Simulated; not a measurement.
Stepwise reaction of `C[N](C)[Ga]([Br])[Br]` with hydrogen, as a gas-phase model of exchange steps in deposition or etching. ΔE in kJ/mol.

Gas-phase electronic energies from the program, PBE0-D4/def2-TZVP geometries. CBS: MP2 limit from def2 TZ/QZ plus the TZ coupled-cluster correction, frozen cores. This one scheme is used for every species. Functionals use def2-TZVPP. B3LYP here is the variant with VWN-RPA as its local correlation; programs differ in this. For Br, Ga outer-core shells are correlated without core-valence functions, which leaves a few kJ/mol of doubt a bond. Scalar relativity is left out up to krypton. One conformer a species, not always the lowest.

```
step                                                 reaction  PBE-D4  B3LYP-D4  ωB97M-V  CCSD(T)/CBS
   1  `C[N](C)[Ga]([Br])[Br]` + H₂ → `C[N](C)[GaH][Br]` + HBr   100.3     103.2    101.0        105.8
   2          `C[N](C)[GaH][Br]` + H₂ → `C[N](C)[GaH2]` + HBr   115.0     117.2    116.7        121.3
```

Q: By hand: ΔE of the 2 steps together at CCSD(T)/CBS.

A: (105.8) + (121.3) = 227.1 kJ/mol, or 113.5 kJ/mol a step.

In ΔE each step is higher than the one before. All are uphill at CCSD(T)/CBS. PBE-D4 differs from CCSD(T)/CBS by -6.3 to -5.5 kJ/mol a step. Isolated molecules leave out the surface, adducts and barriers. Largest T1 diagnostic: 0.015.

Wall times of runs on species here: PBE0-D4/def2-TZVP vibrational analysis (4 runs), 0.15 s to 3.1 min each. They ran on 2 to 4 threads of AMD EPYC 7R13 or Arm Neoverse V1 (where recorded), plus one NVIDIA H100 GPU for one of the runs. Some shared hosts and GPUs; development build.
